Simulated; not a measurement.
Removal energies from the berkelium ion Bk7+, [Rn] 5f(5/2: 4, 7/2: 0), by Delta-SCF beside the eigenvalue of the level emptied. Method: Dirac Kohn-Sham, BLYP, spin-unpolarised, spherical densities, finite nucleus; Fermi nuclear charge, rms radius of each element as measured or else 0.836 A^(1/3) + 0.57 fm; computed with a radial shooting solver on a logarithmic mesh with Libxc functionals. Sub-shells are occupied by j as written (lower j first in brackets).

\begin{tabular}{lrrr}
removed from & final configuration & Delta-SCF (eV) & -eigenvalue (eV) \\ \hline
5f5/2 & [Rn] 5f(5/2: 3, 7/2: 0) & 111.97 & 101.97 \\
6p3/2 & [Hg] 5f(5/2: 4, 7/2: 0) 6p(1/2: 2, 3/2: 3) & 113.37 & 106.04 \\
6p1/2 & [Hg] 5f(5/2: 4, 7/2: 0) 6p(1/2: 1, 3/2: 4) & 131.17 & 123.09 \\
6s1/2 & [Xe] 4f14 5d10 5f(5/2: 4, 7/2: 0) 6s1 6p6 & 155.48 & 146.93 \\
\end{tabular}

Time and hardware: 5 timed runs behind this took 0.23 to 0.24 s of wall time each (median 0.24 s), on one thread (processor not recorded).
